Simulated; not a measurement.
`BNC=C=C` + `CNCN` → `BN(C)CN` + `C=C=CN`  (ligand exchange at a B–N bond)

Isolated molecules relaxed with PBE0-D4/def2-TZVP; ΔE leaves out vibrations. CBS: MP2 limit from def2 TZ/QZ plus the TZ coupled-cluster correction, frozen cores. Functionals use def2-TZVPP. B3LYP here is the variant with VWN-RPA as its local correlation; programs differ in this. Each species was taken in one conformer, which may not be the lowest.

| level | ΔE (kJ/mol) |
| --- | --- |
| B3LYP | 1.5 |
| HF/CBS(def2) | 9.2 |

Question: What does CCSD(T)/CBS give? (Best estimate.)

Answer: Computed: -2.6 kJ/mol. The listed levels differ from it by 4.1, 11.8 kJ/mol.

Largest T1 diagnostic among the species: 0.014.

In def2-TZVPP, CCSD(T) changes the Hartree–Fock value by −12.1 kJ/mol (the triples alone add −1.9 kJ/mol) and MP2 changes it by −12.9 kJ/mol.

CCSD(T)/CBS has its own doubt, a few kJ/mol and more with outer-core shells, so smaller differences from it don't rank the levels.

Wall times of runs on species here (9 to 14 atoms): PBE0-D4/def2-TZVPP single point (4 runs), 1.2 to 3.7 s each; CCSD(T)/def2-TZVPP single point (4 runs), 61 s to 9.9 min each. They ran on 2 to 4 threads of various AMD EPYC and Arm Neoverse processors. The hosts were shared with other jobs. The program was a development build.
